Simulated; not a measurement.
GaEt3 (C6H15Ga), 22 atoms. Hardware: 4 threads of Arm Neoverse V2 on a shared host.

Correlated methods freeze 15 core orbitals; core or outer-core shells of Ga are correlated, in sets that lack core-valence functions.

How many basis functions does each of these runs have, and roughly what does it cost? r2SCAN-D4/def2-TZVP, charge 0 singlet, energy, from earlier orbitals; PBE0-D4/def2-SVP, charge 0 singlet, energy, from earlier orbitals; PBE-D4/def2-TZVP, charge 0 singlet, energy and forces, from earlier orbitals; PBE0-D4/def2-TZVP, charge 0 singlet, energy, from earlier orbitals; B3LYP-D4/def2-TZVP, charge 0 singlet, energy, from earlier orbitals; MP2/def2-TZVP, charge 0 singlet, energy, from earlier orbitals; PBE-D4/def2-SVP, charge 0 singlet, energy, from earlier orbitals; LC-ωPBE/def2-TZVP, charge 0 singlet, energy, from earlier orbitals; B2PLYP/def2-TZVP, charge 0 singlet, energy, from earlier orbitals; RPA@PBE/def2-TZVP, charge 0 singlet, energy, from earlier orbitals; PBE-D4/def2-SVP, charge 0 singlet, relaxation, 34 steps.

Other jobs shared the machine, so times can vary by a factor of up to 3. A dash marks memory too small to be measured apart from the calling script's.

| run | functions | fitting or Cholesky vectors | wall time | peak host memory (GiB) |
| --- | --- | --- | --- | --- |
| PBE-D4/def2-SVP, charge 0 singlet, energy, from earlier orbitals | 191 | 2173 | 2.5 s | – |
| PBE0-D4/def2-SVP, charge 0 singlet, energy, from earlier orbitals | 191 | 2207 | 4.1 s | 0.77 |
| PBE-D4/def2-TZVP, charge 0 singlet, energy and forces, from earlier orbitals | 324 | 2108 | 5.5 s | 0.57 |
| LC-ωPBE/def2-TZVP, charge 0 singlet, energy, from earlier orbitals | 324 | 2108 | 6.5 s | 0.93 |
| B3LYP-D4/def2-TZVP, charge 0 singlet, energy, from earlier orbitals | 324 | 2143 | 8.5 s | 1.4 |
| PBE0-D4/def2-TZVP, charge 0 singlet, energy, from earlier orbitals | 324 | 2153 | 9 s | 1.4 |
| r2SCAN-D4/def2-TZVP, charge 0 singlet, energy, from earlier orbitals | 324 | 2108 | 9 s | 0.61 |
| MP2/def2-TZVP, charge 0 singlet, energy, from earlier orbitals | 324 | 2250 | 9.5 s | 1.2 |
| B2PLYP/def2-TZVP, charge 0 singlet, energy, from earlier orbitals | 324 | 2250 | 13 s | 1.3 |
| RPA@PBE/def2-TZVP, charge 0 singlet, energy, from earlier orbitals | 324 | 2250 | 15 s | 1.1 |
| PBE-D4/def2-SVP, charge 0 singlet, relaxation, 34 steps | 191 | 2173 | 65 s | – |
